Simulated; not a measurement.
Results of a calculation; reference values are marked as such.
All-electron atom: K8+ in [Ne] 3s1. Code: a radial shooting solver on a logarithmic mesh with Libxc functionals. Model: non-relativistic Kohn-Sham, SOGGA, spin-polarised, spherical densities, point nucleus; open shells are filled with parallel spins first.

Local quantities along the radius. ELF = 1/(1 + alpha^2) is the electron localisation function; alpha = (tau - tau_W)/tau_unif compares the Pauli kinetic energy density with that of the uniform gas (summed over spins).

```
   r/bohr * ELF (the largest magnitude, 1, reaches the edge; | marks zero)
 0.004173 |                                                      *
 0.005263 |                                                      *
 0.006584 |                                                      *
 0.008303 |                                                      *
  0.01039 |                                                      *
   0.0131 |                                                      *
  0.01652 |                                                      *
  0.02067 |                                                      *
  0.02607 |                                                      *
  0.03261 |                                                      *
  0.04113 |                                                      *
  0.05145 |                                                     *
  0.06489 |                                                  *
  0.08183 |                                         *
   0.1024 |                       *
   0.1291 |            *
   0.1615 |                *
   0.2037 |                              *
   0.2548 |                                          *
   0.3214 |                                               *
   0.4053 |                                              *
   0.5071 |                                      *
   0.6395 |             *
      0.8 |       *
    1.009 |                                    *
    1.262 |                                                     *
    1.592 |                                                      *
    2.007 |                                                      *
    2.511 |                                                      *
    3.167 |                                                      *
```

On this mesh the ELF has minima near r = 0.13, 0.72 bohr, which separate the shells, and maxima near 0.36 (0.87).

Time and hardware: the run behind this took 0.15 s on one thread of Arm Neoverse N1. The host was shared with other jobs.
